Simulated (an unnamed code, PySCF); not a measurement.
# A set of related gas-phase steps

Each structure stands at its B3LYP-D3(BJ)/def2-TZVP stationary point, reached from a drawn start (curvature not checked).

(1), CH4 (SMILES C) (charge 0, multiplicity 1, Z-matrix in Å and degrees):
```
C
H 1 1.0893
H 1 1.0893 2 109.47
H 1 1.0893 2 109.47 3 -120.00
H 1 1.0893 2 109.47 3 120.00
```

(2), C2H8 (SMILES C.C) (charge 0, multiplicity 1, Z-matrix in Å and degrees):
```
C
H 1 1.0890
H 1 1.0890 2 109.39
H 1 1.0890 2 109.39 3 119.80
H 1 1.0892 2 109.55 4 120.10
H 3 3.1088 1 99.52 2 43.19
C 6 1.0890 3 99.52 1 67.53
H 7 1.0890 6 109.39 3 43.19
H 7 1.0890 8 109.39 6 119.80
H 7 1.0892 8 109.55 9 120.10
```

(3), C2H8 (SMILES C.C) (charge 0, multiplicity 1):
```json
[
 {"atom": "C", "x (Å)": "0.0000", "y (Å)": "0.0000", "z (Å)": "-2.0480"},
 {"atom": "H", "x (Å)": "0.0004", "y (Å)": "0.0004", "z (Å)": "-0.9594"},
 {"atom": "H", "x (Å)": "0.9917", "y (Å)": "-0.2659", "z (Å)": "-2.4119"},
 {"atom": "H", "x (Å)": "-0.2659", "y (Å)": "0.9917", "z (Å)": "-2.4119"},
 {"atom": "H", "x (Å)": "-0.7262", "y (Å)": "-0.7262", "z (Å)": "-2.4111"},
 {"atom": "C", "x (Å)": "0.0000", "y (Å)": "0.0000", "z (Å)": "2.0484"},
 {"atom": "H", "x (Å)": "-0.0004", "y (Å)": "-0.0004", "z (Å)": "3.1376"},
 {"atom": "H", "x (Å)": "0.9921", "y (Å)": "-0.2657", "z (Å)": "1.6857"},
 {"atom": "H", "x (Å)": "-0.2657", "y (Å)": "0.9921", "z (Å)": "1.6857"},
 {"atom": "H", "x (Å)": "-0.7260", "y (Å)": "-0.7260", "z (Å)": "1.6850"}
]
```

(4), C2H8 (SMILES C.C) (charge 0, multiplicity 1):
```xyz
10

C      0.000     0.000    -2.351
H      0.001     0.002    -1.262
H      0.991    -0.267    -2.714
H     -0.266     0.992    -2.715
H     -0.727    -0.726    -2.711
C      0.000     0.000     2.351
H      0.001    -0.002     1.262
H      0.991     0.267     2.714
H     -0.266    -0.992     2.715
H     -0.727     0.726     2.711
```

```tsv
step	quantity	PBE/def2-TZVPPD (kJ/mol)	r2SCAN/def2-TZVPPD (kJ/mol)	B3LYP-D3(BJ)/def2-TZVPPD (kJ/mol)	PBE0/def2-TZVPPD (kJ/mol)	wB97M-V/def2-TZVPPD (kJ/mol)	CCSD(T)/aug-cc-pVTZ (kJ/mol)
2 (1) → (2)	reaction energy	-0.4	-1.2	-2.2	-0.2	-2.0	-2.7
2 (1) → (3)	reaction energy	-0.8	-0.7	-1.7	-0.5	-1.6	-2.2
2 (1) → (4)	reaction energy	-0.5	0.5	-0.8	-0.2	-0.5	-1.3
```

Right side less left side. No zero-point or thermal terms. One arrangement of each flexible species, with no search for the lowest. No counterpoise correction.

Cores are frozen in the correlated methods.

Programs: the unnamed code with Gaussian orbitals; PySCF for the D3/D4 terms. Each number belongs to the level named beside it.

At CCSD(T)/aug-cc-pVTZ the steps run from -2.7 (2 (1) → (2)) to -1.3 kJ/mol (2 (1) → (4)); 3 of 3 are downhill as written. r2SCAN/def2-TZVPPD, B3LYP-D3(BJ)/def2-TZVPPD, wB97M-V/def2-TZVPPD give the same order. Counted from CCSD(T)/aug-cc-pVTZ, which is the highest level that all steps share and no exact value, the absolute differences over these 3 steps have mean and median 1.5 and 1.4 (PBE/def2-TZVPPD), 1.6 and 1.6 (r2SCAN/def2-TZVPPD), 0.5 and 0.5 (B3LYP-D3(BJ)/def2-TZVPPD), 1.8 and 1.7 (PBE0/def2-TZVPPD), 0.7 and 0.7 (wB97M-V/def2-TZVPPD) kJ/mol; B3LYP-D3(BJ)/def2-TZVPPD lies nearest by the mean. PBE/def2-TZVPPD is furthest off for 2 (1) → (2), by 2.3 kJ/mol.

The steps were written down ahead of the runs, not picked by their results: 3 of 3 stand here.
